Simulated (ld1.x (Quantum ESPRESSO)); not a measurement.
## revPBE ultrasoft dataset for Au (Z = 79), scalar-relativistic all-electron reference.

gold (Au), ultrasoft, made with ld1.x (Quantum ESPRESSO) 7.5 (revPBE, scalar-relativistic). Core [Kr] 4d10 4f14, reference 5s2 5p6 5d10 6s0.75 6p0.25. Waves: 5s (bound): rcut 1.35, rcutus 1.55 bohr; 6s (bound): rcut 1.35, rcutus 1.55 bohr; 5p (bound): rcut 1.45, rcutus 2.10 bohr; 6p (bound): rcut 1.45, rcutus 2.10 bohr; 5d (bound): rcut 1.60, rcutus 2.20 bohr; 5d channel at -0.2 Ry: rcut 1.60, rcutus 2.20 bohr. Local part: all-electron potential smoothed inside 1.85 bohr (lloc = -1). Core correction: none. Augmentation charge: built from norm-conserving waves at rcut, not smoothed further.

All-electron outer shells of the reference configuration (revPBE, scalar-relativistic, ld1.x):

| shell | level (eV) | outermost node (bohr) | outermost maximum (bohr) |
| --- | --- | --- | --- |
| 4d | -326.45 | 0.20 | 0.41 |
| 5s | -108.90 | 0.48 | 0.84 |
| 4f | -81.64 | – | 0.37 |
| 5p | -60.34 | 0.52 | 0.96 |
| 5d | -7.43 | 0.56 | 1.21 |
| 6s | -6.13 | 1.11 | 2.29 |
| 6p | -1.06 | 1.32 | 3.64 |

What the tests gave:

```json
{
  "Configuration tests": "test run stopped at test 3 of 7 (negative rho), 1 before it not solved; not counted: 5s2 5p6 5d10 6s0 6p0 (pseudo-atom not self-consistent, printed error +2.8 eV)",
  "Lowest eigenvalue of the overlap operator": "-816.27 (p channel); it is negative, so in a basis up to 400 Ry S is not positive definite and the file is unfit for use"
}
```

A Bessel basis up to 400 Ry misses an occupied level by 5.39 Ry, so cutoffs and ghosts were not judged. Its overlap operator is not positive definite in a basis up to 400 Ry (lowest eigenvalue p -816.27), so the file is unfit for use: the generalised eigenproblem breaks down once the basis is large enough, and its test numbers describe a broken file. The potential misses its own reference levels by up to 2.8 eV, so it is not fit for use.

Generation and tests took about 2.9 s on one core of a shared server CPU.
